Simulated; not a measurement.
A nudged elastic band was laid between two geometries of BFH2O + FH (7 atoms, charge 0, multiplicity 1).

Computed with RKS B3LYP-D4/6-31G* in the program.

| Item | Value |
| --- | --- |
| movable images | 7 |
| climbing image | yes |
| spring | 5.0 eV/Å² |
| optimiser | quadratic models (default) |
| start path | through a guess of the saddle point |
| force threshold | 0.03 eV/Å |
| iteration limit | 60 |
| end points | relaxed |

Image 0:

```xyz
7
Properties=species:S:1:pos:R:3
B -0.060 -0.292 0.078
O -0.060 -0.252 1.446
H -0.954 -0.382 1.807
H 0.966 -0.191 -0.507
F -1.204 -0.493 -0.569
F 0.130 2.343 0.891
H 0.282 1.590 1.438
```

Image 8:

```xyz
7
Properties=species:S:1:pos:R:3
B 0.024 0.385 -0.152
O 0.040 0.014 1.727
H -0.843 -0.368 1.873
H 1.011 -0.190 -0.494
F -1.185 -0.160 -0.427
F 0.049 1.737 -0.063
H 0.005 0.905 2.118
```

**Question.** Which bonds break or form, and what moves?

**Answer.** Bonds broken: F6–H7. Bonds formed: B1–F6, O2–H7. BFH2O + FH becomes BF2H + H2O.

**Question.** Give the energies along the band, and the barrier.

**Answer.** The forces met the threshold. The highest image is number 4 of 0 to 8, 49.5 kJ/mol above the first end and 93.8 kJ/mol above the last; the last end lies 44.3 kJ/mol below the first. A vibrational analysis at the climbing image gives one clearly imaginary mode, 895i cm⁻¹: a first-order saddle point. The orbitals stay closed-shell, which can raise the energy where a bond breaks towards radicals; this wasn't checked here.

```csv
image,path coordinate (Å),energy (kJ/mol),F6–H7 (Å),B1–F6 (Å),O2–H7 (Å)
0,0.00,0.0,0.94,2.76,1.87
1,0.30,1.3,0.94,2.54,1.89
2,0.60,8.2,0.95,2.26,1.79
3,0.90,28.2,0.98,1.94,1.57
4,1.19,49.5,1.12,1.67,1.30
5,1.45,19.0,1.37,1.52,1.09
6,1.72,-23.2,1.67,1.41,0.99
7,1.98,-40.5,2.00,1.37,0.98
8,2.24,-44.3,2.33,1.35,0.97
```

**Question.** What is the geometry of the highest image?

**Answer.** 
```xyz
7
Properties=species:S:1:pos:R:3
B 0.015 0.122 0.114
O 0.006 -0.076 1.607
H -0.871 -0.388 1.888
H 1.024 -0.167 -0.443
F -1.175 -0.139 -0.454
F 0.080 1.759 0.449
H 0.023 1.211 1.423
```

**Question.** What are the harmonic wavenumbers there?

**Answer.** 895i, 326, 417, 524, 657, 781, 901, 987, 1097, 1203, 1252, 1328, 2019, 2730, 3742 cm⁻¹.

The band took 12 iterations and roughly 2.5 core-minutes.

Time of the run: 2.5 min on 1 thread of Arm Neoverse V1 (shared host), peak memory 0.12 GiB.
